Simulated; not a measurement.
Ligand-field states of NiCl2(CO)2 (NiC2Cl2O2) at its B3LYP-D4/def2-SVP geometry (relaxed as a triplet).

Cartesian coordinates in Å:
```
Ni -0.0830 0.0581 -0.6198
Cl -2.0216 0.9965 -1.0001
Cl 1.6552 -0.7352 -1.6823
C 0.9446 1.2512 0.5650
O 1.6147 1.9865 1.0948
C -0.7913 -1.3609 0.5498
O -1.3187 -2.1961 1.0927
```

CASSCF(8,5) on the Ni 3d shell in def2-SVP, averaged with equal weights over 10 triplets and 15 singlets, then SC-NEVPT2; no spin–orbit coupling. The space holds no ligand orbitals and no second d shell, so covalent complexes are described poorly.

Question: Estimate the states' energies above the lowest.

Answer: 
```json
{"state": "triplet 1", "CASSCF (cm⁻¹)": "0", "NEVPT2 (cm⁻¹)": "0"}
{"state": "triplet 2", "CASSCF (cm⁻¹)": "4446", "NEVPT2 (cm⁻¹)": "6367"}
{"state": "triplet 3", "CASSCF (cm⁻¹)": "4765", "NEVPT2 (cm⁻¹)": "6506"}
{"state": "triplet 4", "CASSCF (cm⁻¹)": "6200", "NEVPT2 (cm⁻¹)": "8880"}
{"state": "triplet 5", "CASSCF (cm⁻¹)": "8295", "NEVPT2 (cm⁻¹)": "11597"}
{"state": "triplet 6", "CASSCF (cm⁻¹)": "9333", "NEVPT2 (cm⁻¹)": "13008"}
{"state": "triplet 7", "CASSCF (cm⁻¹)": "9723", "NEVPT2 (cm⁻¹)": "13203"}
{"state": "triplet 8", "CASSCF (cm⁻¹)": "23483", "NEVPT2 (cm⁻¹)": "23580"}
{"state": "triplet 9", "CASSCF (cm⁻¹)": "24512", "NEVPT2 (cm⁻¹)": "25068"}
{"state": "triplet 10", "CASSCF (cm⁻¹)": "27432", "NEVPT2 (cm⁻¹)": "29002"}
{"state": "singlet 1", "CASSCF (cm⁻¹)": "16674", "NEVPT2 (cm⁻¹)": "14189"}
{"state": "singlet 2", "CASSCF (cm⁻¹)": "16961", "NEVPT2 (cm⁻¹)": "15519"}
{"state": "singlet 3", "CASSCF (cm⁻¹)": "21177", "NEVPT2 (cm⁻¹)": "21587"}
{"state": "singlet 4", "CASSCF (cm⁻¹)": "21401", "NEVPT2 (cm⁻¹)": "21310"}
{"state": "singlet 5", "CASSCF (cm⁻¹)": "21840", "NEVPT2 (cm⁻¹)": "22840"}
{"state": "singlet 6", "CASSCF (cm⁻¹)": "26638", "NEVPT2 (cm⁻¹)": "26165"}
{"state": "singlet 7", "CASSCF (cm⁻¹)": "26970", "NEVPT2 (cm⁻¹)": "26929"}
{"state": "singlet 8", "CASSCF (cm⁻¹)": "27010", "NEVPT2 (cm⁻¹)": "26498"}
{"state": "singlet 9", "CASSCF (cm⁻¹)": "29828", "NEVPT2 (cm⁻¹)": "30689"}
{"state": "singlet 10", "CASSCF (cm⁻¹)": "31095", "NEVPT2 (cm⁻¹)": "32140"}
{"state": "singlet 11", "CASSCF (cm⁻¹)": "32600", "NEVPT2 (cm⁻¹)": "34842"}
{"state": "singlet 12", "CASSCF (cm⁻¹)": "33709", "NEVPT2 (cm⁻¹)": "36417"}
{"state": "singlet 13", "CASSCF (cm⁻¹)": "34300", "NEVPT2 (cm⁻¹)": "37234"}
{"state": "singlet 14", "CASSCF (cm⁻¹)": "35165", "NEVPT2 (cm⁻¹)": "38474"}
{"state": "singlet 15", "CASSCF (cm⁻¹)": "65870", "NEVPT2 (cm⁻¹)": "61674"}
```
The lowest NEVPT2 state is a triplet. Run time 16 s (4 threads of Arm Neoverse V1 on a shared host), peak host memory 0.72 GiB.
